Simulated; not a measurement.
All-electron atom: Cr2+ in [Ar] 3d4. All-electron calculation, non-relativistic Kohn-Sham, r2SCAN, spin-polarised, spherical densities, point nucleus; open shells are filled with parallel spins first; meta-GGA in the generalised Kohn-Sham scheme. Program: a radial shooting solver on a logarithmic mesh with Libxc functionals.

Normalised radial functions P(r) = r R(r), r in bohr:

```
   r/bohr * 3s up (the largest magnitude, 1.14, reaches the edge; | marks zero)
  0.00405                             | *
 0.005994                             |  *
 0.008942                             |   *
  0.01323                             |     *
  0.01974                             |      *
  0.02922                             |       *
  0.04359                             |       *
  0.06502                             |   *
  0.09623                          *  |
   0.1436                  *          |
   0.2125              *              |
    0.317                       *     |
   0.4691                             |            *
   0.6998                             |                          *
    1.044                             |                      *
    1.545                             |         *
    2.305                             | *
    3.411                             *
    5.089                             *
    7.531                             *
```

3s up: eigenvalue -98.158 eV, 2 radial nodes at r = 0.0844, 0.364 bohr, <r> = 0.905 bohr, 90 % of the charge inside 1.35 bohr.

The calculation behind this needed 0.18 s of wall time on one thread (processor not recorded).
